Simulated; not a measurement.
Two isomers of C7H9N: A = `Cc1ccncc1C`, B = `Cc1cccc(C)n1`.

Isolated molecules relaxed with PBE0-D4/def2-TZVP; ΔE leaves out vibrations. CCSD(T)/CBS adds triple-zeta CCSD(T) − MP2 to the extrapolated MP2 energy (def2 sets, frozen cores). DFT in def2-TZVPP. B3LYP here is the variant with VWN-RPA as its local correlation; programs differ in this.

(1) Which isomer does CCSD(T)/CBS put lower? Give the gap. (An estimate is asked.)

(2) Give E(B) − E(A) in kcal/mol with B2PLYP, r2SCAN-D4, CCSD(T)/def2-SVP, B3LYP-D4, ωB97M-V, MP2/def2-TZVPP, B3LYP. (Estimate.)

Largest T1 diagnostic: 0.012.

Results:

(1) Computed: B, by 1.9 kcal/mol.

(2) Computed: B2PLYP -2.3, r2SCAN-D4 -2.1, CCSD(T)/def2-SVP -1.9, B3LYP-D4 -2.1, ωB97M-V -2.1, MP2/def2-TZVPP -1.2, B3LYP -2.7. None reverses the order clearly.

Leaving LDA and LC-ωPBE aside and taking each functional with its dispersion term where it has one, the values, not all of them listed here, spread over 0.7 kcal/mol, from CAM-B3LYP-D4 to revPBE-D4. In def2-TZVPP, CCSD(T) changes the Hartree–Fock value by +1.7 kcal/mol (the triples alone add +0.2 kcal/mol) and MP2 changes it by +2.2 kcal/mol.

Wall-clock times of runs on species here (17 atoms): PBE0-D4/def2-TZVPP single point (2 runs), 6 s each; PBE0-D4/def2-TZVP relaxation (2 runs), 19 to 34 s each. They ran on one NVIDIA H100 GPU, with 2 threads of AMD EPYC 7R13. The hosts and some GPUs were shared, and the program was a development build.
